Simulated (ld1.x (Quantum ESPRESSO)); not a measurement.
## calcium: TM pseudisation with PBEsol, scalar-relativistic reference atom.

ld1.x (Quantum ESPRESSO) 7.5 was run on this input:

```
&input
   title='Ca', zed=20., rel=1, dft='PBESOL', iswitch=3,
   config='[Ar] 3d1 4s1 4p0',
   nld=3, rlderiv=2.35, eminld=-5.0, emaxld=5.0, deld=0.02
 /
 &inputp
   pseudotype=2, tm=.true., lloc=-1, rcloc=1.95,
   nlcc=.true., rcore=1.00,
   file_pseudopw='Ca.UPF', file_wfcaegen='ae.wfc', file_wfcncgen='nc.wfc', file_beta='beta', file_chi='chi'
 /
3
3S  1  0   2.00   0.00  1.80  1.80  0.0
3P  2  1   6.00   0.00  1.50  1.50  0.0
3D  3  2   1.00   0.00  2.15  2.15  0.0
 &test
   configts(1)='3s2 3p6 3d1 4s1 4p0'
 /
```

Command:

```bash
ld1.x < Ca.in > Ca.out
```

Output (shortened: banner, matrices, multipoles, cross overlaps and the repeated all-electron block are left out):

```
Program LD1 v.7.5
     --------------------------- All-electron run ----------------------------

     Ca
     scalar relativistic calculation

     atomic number is 20.00
     dft =PBESOL   lsd =0 sic =0 latt =0  beta=0.20 tr2=1.0E-14
     Exchange-correlation= PBESOL
                           (   1   4  10   8   0   0   0)
     mesh =1169 r(mesh) =  99.90979 a.u. xmin = -7.00 dx = 0.01250
     1 Ry =  13.60569312 eV, c = 137.03599908

     n l     nl                  e(Ry)          e(Ha)          e(eV)
     1 0     1S 1( 2.00)      -289.7287      -144.8644     -3941.9603
     2 0     2S 1( 2.00)       -30.2199       -15.1099      -411.1623
     2 1     2P 1( 6.00)       -24.3956       -12.1978      -331.9184
     3 0     3S 1( 2.00)        -3.2824        -1.6412       -44.6595
     3 1     3P 1( 6.00)        -1.8963        -0.9482       -25.8006
     3 2     3D 1( 1.00)        -0.0552        -0.0276        -0.7511
     4 0     4S 1( 1.00)        -0.2428        -0.1214        -3.3039
     4 1     4P 1( 0.00)        -0.0894        -0.0447        -1.2161

     final scf error:  2.5E-15 reached in  27 iterations

     Etot =   -1358.770270 Ry,    -679.385135 Ha,  -18487.011320 eV

     Ekin =    1367.782834 Ry,     683.891417 Ha,   18609.633499 eV
     Encl =   -3232.039862 Ry,   -1616.019931 Ha,  -43974.142517 eV
     Eh   =     575.860082 Ry,     287.930041 Ha,    7834.975559 eV
     Exc  =     -70.373325 Ry,     -35.186662 Ha,    -957.477861 eV

     normalization and overlap integrals

     s(1S/1S) =  1.000000  <r> =   0.0769  <r2> =    0.0080  r(max) =   0.0506
     s(2S/2S) =  1.000000  <r> =   0.3647  <r2> =    0.1575  r(max) =   0.2987
     s(2P/2P) =  1.000000  <r> =   0.3279  <r2> =    0.1331  r(max) =   0.2477
     s(3S/3S) =  1.000000  <r> =   1.1647  <r2> =    1.5686  r(max) =   0.9918
     s(3P/3P) =  1.000000  <r> =   1.2881  <r2> =    1.9651  r(max) =   1.0558
     s(3D/3D) =  1.000004  <r> =   3.3774  <r2> =   17.1894  r(max) =   1.3899
     s(4S/4S) =  1.000000  <r> =   4.2610  <r2> =   20.9275  r(max) =   3.5494
     s(4P/4P) =  1.000000  <r> =   5.9125  <r2> =   40.9434  r(max) =   4.7911

     ------------------------ End of All-electron run ------------------------

     --------------------- Generating NC pseudopotential ---------------------

      Generating local potential from pseudized AE potential:
      Matching radius rcloc =   1.9500

      Local pseudo, rcloc= 1.972 Estimated cut-off energy=     6.36 Ry

      Computing core charge for nlcc:

       r > 1.00 : true rho core
       r < 1.00 : rho core = a sin(br)/r    a=   0.55  b=   2.80

      Integrated core pseudo-charge :   1.20

      Wfc   3S  rcut= 1.785  Using Troullier-Martins method

      Wfc   3P  rcut= 1.498  Using Troullier-Martins method

      Wfc   3D  rcut= 2.126  Using Troullier-Martins method

     ------------------- End of pseudopotential generation -------------------

     Computing logarithmic derivative in   2.36443
     Computing logarithmic derivative in   2.36443
     Computing the partial wave expansion
     R is outside the sphere for l=    0 j= 0.00
     R is outside the sphere for l=    1 j= 0.00
     R is outside the sphere for l=    2 j= 0.00

     ---------------------- Testing the pseudopotential ----------------------

     Ca
     scalar relativistic calculation

     atomic number is 20.00   valence charge is 10.00
     dft =PBESOL   lsd =0 sic =0 latt =0  beta=0.20 tr2=1.0E-14
     mesh =1169 r(mesh) =  99.90979 xmin = -7.00 dx = 0.01250

     n l     nl             e AE (Ry)        e PS (Ry)    De AE-PS (Ry)
     1 0     3S   1( 2.00)       -3.28241       -3.28241        0.00000
     2 1     3P   1( 6.00)       -1.89631       -1.89633        0.00001
     3 2     3D   1( 1.00)       -0.05520       -0.05520        0.00000
     2 0     4S   1( 1.00)       -0.24284       -0.22433       -0.01851  !
     3 1     4P   1( 0.00)       -0.08938       -0.08904       -0.00034

     eps = 4.5E-15  iter = 20

     Etot =   -1358.770270 Ry,    -679.385135 Ha,  -18487.011320 eV
     Etotps =   -73.562629 Ry,     -36.781315 Ha,   -1000.870557 eV

     Ekin =      26.412785 Ry,      13.206393 Ha,     359.364251 eV
     Encl =    -140.422879 Ry,     -70.211440 Ha,   -1910.550605 eV
     Ehrt =      57.803665 Ry,      28.901833 Ha,     786.458933 eV
     Ecxc =     -10.632298 Ry,      -5.316149 Ha,    -144.659790 eV
     (Ecc =      -0.348606 Ry,      -0.174303 Ha,      -4.743022 eV)
     Epseu=      -6.723902 Ry,      -3.361951 Ha,     -91.483346 eV

     ---------------------- End of pseudopotential test ----------------------
```

ld1.x takes every shell without a wave as core, so the model core holds the 4s electrons as well and exchange and correlation see them twice. This cancels in the reference configuration, but the file is broken for other ones, and its errors say nothing about a proper core correction.

Generation and configuration tests took about 1.2 s on one core of a shared server CPU.

Transferability test of the new file with ld1.x, input:

```
&input
   title='Ca', zed=20., rel=1, dft='PBESOL', iswitch=2,
   config='[Ar] 3d1 4s1 4p0'
 /
 &test
   file_pseudo='Ca.UPF', nconf=8,
   configts(1)='3s2 3p6 3d1 4s1 4p0',
   configts(2)='3s2 3p6 3d0 4s2 4p0',
   configts(3)='3s2 3p6 3d0 4s1 4p0',
   configts(4)='3s2 3p6 3d0 4s0 4p0',
   configts(5)='3s2 3p6 3d0 4s1.5 4p0',
   configts(6)='3s2 3p6 3d0 4s1 4p1',
   configts(7)='3s2 3p5 3d0 4s2 4p0',
   configts(8)='3s2 3p6 3d0.5 4s1.5 4p0'
 /
```

```bash
ld1.x < Ca.test.in > Ca.test.out
```

Pseudopotential blocks of its output, shortened (energy terms left out):

```
     ---------------------- Testing the pseudopotential ----------------------

     n l     nl             e AE (Ry)        e PS (Ry)    De AE-PS (Ry)
     1 0     3S   1( 2.00)       -3.28241       -3.28241        0.00000
     2 1     3P   1( 6.00)       -1.89631       -1.89633        0.00001
     3 2     3D   1( 1.00)       -0.05520       -0.05520        0.00000
     2 0     4S   1( 1.00)       -0.24284       -0.22433       -0.01851  !
     3 1     4P   1( 0.00)       -0.08938       -0.08904       -0.00034

     eps = 5.4E-15  iter = 20

     Etot =   -1358.770270 Ry,    -679.385135 Ha,  -18487.011320 eV
     Etotps =   -73.562629 Ry,     -36.781315 Ha,   -1000.870557 eV

     ---------------------- End of pseudopotential test ----------------------

          ---------------------- Testing the pseudopotential ----------------------

     n l     nl             e AE (Ry)        e PS (Ry)    De AE-PS (Ry)
     1 0     3S   1( 2.00)       -3.45135       -3.47721        0.02586  !
     2 1     3P   1( 6.00)       -2.05425       -2.07997        0.02572  !
     3 2     3D   1( 0.00)       -0.14378       -0.15983        0.01605  !
     2 0     4S   1( 2.00)       -0.27669       -0.25634       -0.02036  !
     3 1     4P   1( 0.00)       -0.10189       -0.10428        0.00239

     eps = 7.3E-15  iter = 16

     Etot =   -1358.937655 Ry,    -679.468828 Ha,  -18489.288711 eV
     Etotps =   -73.704486 Ry,     -36.852243 Ha,   -1002.800623 eV
     dEtot_ae =      -0.167385 Ry
     dEtot_ps =      -0.141857 Ry,   Delta E=      -0.025528 Ry

     ---------------------- End of pseudopotential test ----------------------

          ---------------------- Testing the pseudopotential ----------------------

     n l     nl             e AE (Ry)        e PS (Ry)    De AE-PS (Ry)
     1 0     3S   1( 2.00)       -3.95952       -3.96501        0.00549  !
     2 1     3P   1( 6.00)       -2.56021       -2.56598        0.00578  !
     3 2     3D   1( 0.00)       -0.61297       -0.61777        0.00480
     2 0     4S   1( 1.00)       -0.65724       -0.63609       -0.02115  !
     3 1     4P   1( 0.00)       -0.43447       -0.44931        0.01484  !

     eps = 5.6E-15  iter = 20

     Etot =   -1358.474246 Ry,    -679.237123 Ha,  -18482.983708 eV
     Etotps =   -73.262764 Ry,     -36.631382 Ha,    -996.790688 eV
     dEtot_ae =       0.296024 Ry
     dEtot_ps =       0.299865 Ry,   Delta E=      -0.003841 Ry

     ---------------------- End of pseudopotential test ----------------------

          ---------------------- Testing the pseudopotential ----------------------

     n l     nl             e AE (Ry)        e PS (Ry)    De AE-PS (Ry)
     1 0     3S   1( 2.00)       -4.56368       -4.53637       -0.02731  !
     2 1     3P   1( 6.00)       -3.15945       -3.13401       -0.02544  !
     3 2     3D   1( 0.00)       -1.16697       -1.15118       -0.01578  !
     2 0     4S   1( 0.00)       -1.05424       -1.04952       -0.00472
     3 1     4P   1( 0.00)       -0.77324       -0.83684        0.06361  !

     eps = 8.4E-15  iter = 11

     Etot =   -1357.615669 Ry,    -678.807835 Ha,  -18471.302175 eV
     Etotps =   -72.420982 Ry,     -36.210491 Ha,    -985.337655 eV
     dEtot_ae =       1.154601 Ry
     dEtot_ps =       1.141647 Ry,   Delta E=       0.012954 Ry

     ---------------------- End of pseudopotential test ----------------------

          ---------------------- Testing the pseudopotential ----------------------

     n l     nl             e AE (Ry)        e PS (Ry)    De AE-PS (Ry)
     1 0     3S   1( 2.00)       -3.69199       -3.70855        0.01657  !
     2 1     3P   1( 6.00)       -2.29402       -2.31060        0.01658  !
     3 2     3D   1( 0.00)       -0.36617       -0.37731        0.01114  !
     2 0     4S   1( 1.50)       -0.46164       -0.43947       -0.02217  !
     3 1     4P   1( 0.00)       -0.26212       -0.26871        0.00659  !

     eps = 7.6E-15  iter = 29

     Etot =   -1358.753655 Ry,    -679.376828 Ha,  -18486.785263 eV
     Etotps =   -73.531196 Ry,     -36.765598 Ha,   -1000.442894 eV
     dEtot_ae =       0.016615 Ry
     dEtot_ps =       0.031433 Ry,   Delta E=      -0.014818 Ry

     ---------------------- End of pseudopotential test ----------------------

          ---------------------- Testing the pseudopotential ----------------------

     n l     nl             e AE (Ry)        e PS (Ry)    De AE-PS (Ry)
     1 0     3S   1( 2.00)       -3.55221       -3.55168       -0.00054
     2 1     3P   1( 6.00)       -2.15359       -2.15401        0.00041
     3 2     3D   1( 0.00)       -0.22317       -0.22202       -0.00115
     2 0     4S   1( 1.00)       -0.32385       -0.29365       -0.03020  !
     3 1     4P   1( 1.00)       -0.14207       -0.13558       -0.00649  !

     eps = 9.4E-15  iter = 24

     Etot =   -1358.759338 Ry,    -679.379669 Ha,  -18486.862580 eV
     Etotps =   -73.549352 Ry,     -36.774676 Ha,   -1000.689907 eV
     dEtot_ae =       0.010932 Ry
     dEtot_ps =       0.013278 Ry,   Delta E=      -0.002345 Ry

     ---------------------- End of pseudopotential test ----------------------

          ---------------------- Testing the pseudopotential ----------------------

     n l     nl             e AE (Ry)        e PS (Ry)    De AE-PS (Ry)
     1 0     3S   1( 2.00)       -4.48922       -4.54937        0.06015  !
     2 1     3P   1( 5.00)       -3.05866       -3.11063        0.05198  !
     3 2     3D   1( 0.00)       -1.00024       -1.02853        0.02829  !
     2 0     4S   1( 2.00)       -0.80019       -0.75736       -0.04283  !
     3 1     4P   1( 0.00)       -0.53444       -0.54471        0.01027  !

     eps = 6.5E-15  iter = 37

     Etot =   -1356.394386 Ry,    -678.197193 Ha,  -18454.685763 eV
     Etotps =   -71.121964 Ry,     -35.560982 Ha,    -967.663614 eV
     dEtot_ae =       2.375885 Ry
     dEtot_ps =       2.440665 Ry,   Delta E=      -0.064781 Ry

     ---------------------- End of pseudopotential test ----------------------

          ---------------------- Testing the pseudopotential ----------------------

     n l     nl             e AE (Ry)        e PS (Ry)    De AE-PS (Ry)
     1 0     3S   1( 2.00)       -3.34122       -3.35072        0.00949  !
     2 1     3P   1( 6.00)       -1.95087       -1.96045        0.00958  !
     3 2     3D   1( 0.50)       -0.08130       -0.08649        0.00518  !
     2 0     4S   1( 1.50)       -0.25240       -0.23294       -0.01946  !
     3 1     4P   1( 0.00)       -0.09056       -0.09140        0.00084

     eps = 5.2E-15  iter = 22

     Etot =   -1358.860570 Ry,    -679.430285 Ha,  -18488.239908 eV
     Etotps =   -73.642347 Ry,     -36.821174 Ha,   -1001.955176 eV
     dEtot_ae =      -0.090300 Ry
     dEtot_ps =      -0.079718 Ry,   Delta E=      -0.010582 Ry

     ---------------------- End of pseudopotential test ----------------------
```
